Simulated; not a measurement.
Sg I, 106 electrons, occupied as [Rn] 5f14 6d4 7s2.

All-electron calculation, Dirac Kohn-Sham, PBE, spin-unpolarised, spherical densities, finite nucleus; open shells fill j = l - 1/2 first; Fermi nuclear charge, rms radius 5.97 fm (estimated from 0.836 A^(1/3) + 0.57 fm). Program: a radial shooting solver on a logarithmic mesh with Libxc functionals.

Energy parts (hartree):
| part | energy |
|---|---|
| total | -40745.6967 |
| kinetic | 54957.5721 |
| electron-nucleus | -109886.8868 |
| Hartree | 14812.5056 |
| exchange-correlation | -628.8876 |

Orbitals (lengths in bohr, moments of r in powers of bohr; r(max) is where P^2 peaks; r(90%) holds 90 % of the orbital's charge):
orbital  occ.  eigenvalue (hartree)    r(max)      <r^2>   <1/r>  r(90%)
1s1/2       2             -6067.861  0.006081  0.0001705   162.6  0.0205
2s1/2       2             -1200.604   0.03845   0.002446   42.71  0.0718
2p1/2       2             -1166.397   0.02596   0.001613   42.99  0.0611
2p3/2       4             -873.4791   0.03692   0.002764   26.91  0.0775
3s1/2       2             -316.3017    0.1098    0.01601   15.19   0.175
3p1/2       2             -299.9324    0.1004    0.01410   15.16   0.167
3p3/2       4             -230.0123    0.1218    0.02008   10.88   0.197
3d3/2       4             -204.3519   0.09254    0.01479   10.79   0.175
3d5/2       6             -191.6053   0.09793    0.01633   10.07   0.183
4s1/2       2             -87.18628    0.2432    0.07237   6.495   0.362
4p1/2       2             -79.35275    0.2377    0.07072   6.403   0.361
4p3/2       4             -59.88462    0.2774    0.09543   4.944   0.418
4d3/2       4             -47.62006    0.2636    0.09162   4.774   0.417
4d5/2       6             -44.30151    0.2741    0.09888   4.522   0.432
4f5/2       6             -28.15548    0.2262    0.08676   4.298   0.418
4f7/2       8             -27.20326    0.2307    0.09002   4.203   0.426
5s1/2       2             -21.08238    0.4890     0.2874   2.978   0.714
5p1/2       2             -17.70821    0.4958     0.3018   2.871   0.735
5p3/2       4             -12.40343    0.5726     0.4067   2.304   0.854
5d3/2       4              -7.47889    0.5984     0.4750   2.091   0.936
5d5/2       6              -6.70799    0.6214     0.5155   1.987   0.976
5f5/2       6              -1.10955    0.6977     0.8662   1.540    1.32
5f7/2       8              -0.97381    0.7123     0.9191   1.496    1.36
6s1/2       2              -3.26099     1.001      1.315   1.266    1.54
6p1/2       2              -2.16946     1.068      1.577   1.145    1.70
6p3/2       4              -1.25412     1.279      2.373  0.8958    2.10
6d3/2       4              -0.14683     1.689      6.319  0.5739    3.63
6d5/2       0              -0.09885     1.820      7.987  0.5170    4.12
7s1/2       2              -0.23977     2.561      10.52  0.4166    4.49

The highest occupied level is 6d3/2 at -3.995 eV. Summed over all electrons, <r^2> = 85.12 bohr^2, which gives a Langevin (diamagnetic) susceptibility term of -67.4 x 10^-6 cm^3/mol.

Timing: the run behind this took 0.29 s on one thread (processor not recorded).
